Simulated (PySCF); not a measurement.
The same groups moved round the core (naphthalene chloro+silyl). All species are isolated molecules in the gas phase. Strings in code marks are SMILES.

The S1 excitation (TDA) from two functionals at the same geometries (PBE0-D4/def2-SVP), both in PySCF: PBE-D3(BJ)/def2-TZVP and PBE0-D4/def2-TZVP. Excitations are Tamm–Dancoff values on a coarser integration grid. The basis has no diffuse functions, so Rydberg states are missing or too high.

| species | PBE0-D4/def2-TZVP (eV) |
|---|---|
| `c1cccc2c([SiH3])c(ccc12)Cl` | 4.37 |
| `[SiH3]c1ccc2cc(Cl)ccc2c1` | 4.34 |
| `[SiH3]c1ccc2ccccc2c1Cl` | 4.31 |
| `[SiH3]c1cccc2c(Cl)cccc12` | 4.34 |
| `c1cc2c(cccc2[SiH3])cc1Cl` | 4.33 |
| `[SiH3]c1cccc2ccc(Cl)cc12` | 4.34 |

### Question
What does PBE-D3(BJ)/def2-TZVP give for each?

### Answer

- `c1cccc2c([SiH3])c(ccc12)Cl`: 3.98
- `[SiH3]c1ccc2cc(Cl)ccc2c1`: 3.95
- `[SiH3]c1ccc2ccccc2c1Cl`: 3.95
- `[SiH3]c1cccc2c(Cl)cccc12`: 3.89
- `c1cc2c(cccc2[SiH3])cc1Cl`: 3.91
- `[SiH3]c1cccc2ccc(Cl)cc12`: 3.92
Over these rows, drawn at random from the members with no instability flagged (it was tested for open shells, ions and some series alone), PBE minus PBE0-D4: mean -0.40 eV, from -0.46 eV to -0.37 eV.
